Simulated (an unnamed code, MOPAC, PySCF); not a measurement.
Pair of molecules: H2O (SMILES O) (first 3 atoms) with CHF3 (SMILES FC(F)F); geometry from B3LYP-D3(BJ)/def2-TZVP.
(charge 0, multiplicity 1):
```csv
atom,x (Å),y (Å),z (Å)
O,0.2083,-0.0571,0.0333
H,0.3308,0.7735,-0.4386
H,0.6940,-0.7178,-0.4716
F,0.6161,1.1412,3.6673
C,0.2246,-0.0891,3.2898
F,-0.8986,-0.3928,3.9617
F,1.1799,-0.9607,3.6601
H,0.0644,-0.1280,2.2133
```

Counterpoise-corrected where a basis set is named; no monomer relaxation. Rows marked so take none.

Correlated levels freeze the cores. CBS(a, b) extrapolates the correlation energy as X⁻³ and adds the Hartree–Fock energy of set b. Rows in 3-21G, 6-311+G**, 6-31G*, STO-3G carry no dispersion term and start afresh at each structure (6-31G* with six Cartesian d functions). MP2/6-31G* freezes PySCF's default core. The state that AM1, PM6 reach isn't checked.

Codes used: unnamed code; MOPAC for AM1, PM6 (differences of heats of formation); PySCF for 3-21G rows, 6-311+G** rows, 6-31G* rows, STO-3G rows, the dispersion terms. Each number belongs to the level named beside it.

Other levels give for the interaction energy: PBE/def2-TZVPPD -2.99; B3LYP/def2-TZVPPD -2.88; B3LYP-D3(BJ)/def2-TZVPPD -3.54; wB97M-V/def2-TZVPPD -3.46; MP2/CBS(aug-cc-pVTZ, aug-cc-pVQZ) + ΔCCSD(T)/aug-cc-pVDZ -3.60 kcal/mol.

Common cheap choices:

| level | interaction energy (kcal/mol) | less -3.60 (MP2/CBS(aug-cc-pVTZ, aug-cc-pVQZ) + ΔCCSD(T)/aug-cc-pVDZ) |
|---|---|---|
| AM1 | -3.26 | 0.34 |
| PM6 | -3.56 | 0.03 |
| HF/STO-3G (no counterpoise) | -2.70 | 0.90 |
| HF/3-21G (no counterpoise) | -8.85 | -5.26 |
| HF/6-31G* | -3.47 | 0.12 |
| B3LYP/6-311+G** (no counterpoise) | -4.16 | -0.56 |
| M06-2X/6-31G* (no counterpoise) | -4.81 | -1.21 |
| MP2/6-31G* (no counterpoise) | -4.65 | -1.05 |
